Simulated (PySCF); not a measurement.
Electron correlation in Cl (chlorine, neutral)

[Ne] 3s1 3p6, 2S determinant (an excited configuration). Calculation: PySCF 2.14, in x2c-QZVPPall with one added diffuse shell each of s, p, d, f type (10s7p5d3f1g, 86 functions); the spin-free X2C one-electron Hamiltonian (Gaussian nucleus). Frozen: 1s2; 15 electrons correlated.

```json
{"level": "CCSD", "correlation energy (mhartree)": "-513.33"}
{"level": "(T)", "correlation energy (mhartree)": "-52.25"}
{"level": "CCSD(T)", "correlation energy (mhartree)": "-565.58"}
```

Diagnostics: T1 = 0.017, D1 = 0.0521, largest double amplitude 0.179.

Question: Is a single reference adequate?

Answer: Not fully. A double-excitation amplitude exceeds 0.15, a sign of near-degeneracy.

This basis was not built for core-valence correlation, so the inner-shell part is incomplete.
